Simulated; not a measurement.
trans-FeCl2(NCMe)4 (C₈H₁₂Cl₂FeN₄). Total charge 0; quintet. Geometry PBE-D4/def2-SVP; atoms count from 1.

```xyz
27

C    -0.500    3.260   -0.252
C    -0.717    4.691   -0.395
C     0.503   -3.256    0.253
C     0.724   -4.689    0.364
C     3.244    0.454   -0.428
C     4.672    0.640   -0.626
C    -3.247   -0.454    0.449
C    -4.677   -0.647    0.633
Cl   -0.286   -0.199   -2.286
Cl    0.284    0.205    2.320
Fe   -0.002    0.003    0.018
N    -0.325    2.111   -0.138
N     0.323   -2.105    0.165
N     2.096    0.303   -0.270
N    -2.099   -0.298    0.301
H    -0.304    5.050   -1.359
H    -0.218    5.240    0.429
H    -1.800    4.928   -0.369
H     0.031   -5.240   -0.303
H     0.553   -5.024    1.407
H     1.763   -4.948    0.079
H     4.999    0.140   -1.560
H     5.239    0.209    0.223
H     4.920    1.718   -0.701
H    -5.212   -0.489   -0.325
H    -5.072    0.070    1.380
H    -4.890   -1.675    0.989
```

Single mean-field runs in def2-TZVP are fitted with def2-universal-jkfit. Another isomer (quintet) lies 0.72 eV lower at PBE0-D4/def2-TZVP; other spin states weren't run for this one.

Question: Estimate the Mulliken populations from the PBE0/def2-TZVP orbitals of the program.

Answer: 
| atom | charge (e) | spin (α − β) | d electrons |
| --- | --- | --- | --- |
| C1 | -0.10 | -0.02 | – |
| C2 | -0.28 | 0.00 | – |
| C3 | -0.10 | -0.02 | – |
| C4 | -0.28 | 0.00 | – |
| C5 | -0.10 | -0.02 | – |
| C6 | -0.28 | 0.00 | – |
| C7 | -0.10 | -0.02 | – |
| C8 | -0.28 | 0.00 | – |
| Cl9 | -0.58 | 0.12 | – |
| Cl10 | -0.58 | 0.12 | – |
| Fe11 | 0.19 | 3.78 | 6.52 |
| N12 | 0.11 | 0.02 | – |
| N13 | 0.11 | 0.02 | – |
| N14 | 0.11 | 0.02 | – |
| N15 | 0.11 | 0.02 | – |
| H16 | 0.17 | 0.00 | – |
| H17 | 0.17 | 0.00 | – |
| H18 | 0.17 | 0.00 | – |
| H19 | 0.17 | 0.00 | – |
| H20 | 0.18 | 0.00 | – |
| H21 | 0.17 | 0.00 | – |
| H22 | 0.17 | 0.00 | – |
| H23 | 0.17 | 0.00 | – |
| H24 | 0.17 | 0.00 | – |
| H25 | 0.18 | 0.00 | – |
| H26 | 0.17 | 0.00 | – |
| H27 | 0.17 | 0.00 | – |
Mulliken values depend strongly on the basis.

Question: Where does the spin sit?

Answer: Summed by element: C -0.08, Cl 0.23, Fe 3.78, N 0.08, H -0.01, of 4 unpaired in all. Largest on single atoms: Fe11 3.78, Cl10 0.12, Cl9 0.12.

Question: And the Mayer bond orders between heavy atoms (over 0.3)?

Answer: Cl9–Fe11 0.74 (2.33 Å); Cl10–Fe11 0.74 (2.33 Å); Fe11–N12 0.42 (2.14 Å); Fe11–N13 0.42 (2.14 Å); Fe11–N14 0.42 (2.14 Å); Fe11–N15 0.43 (2.14 Å); C1–C2 0.96 (1.45 Å); C1–N12 2.71 (1.17 Å); C3–C4 0.96 (1.45 Å); C3–N13 2.71 (1.17 Å); C5–C6 0.96 (1.45 Å); C5–N14 2.71 (1.17 Å); C7–C8 0.96 (1.45 Å); C7–N15 2.71 (1.17 Å).
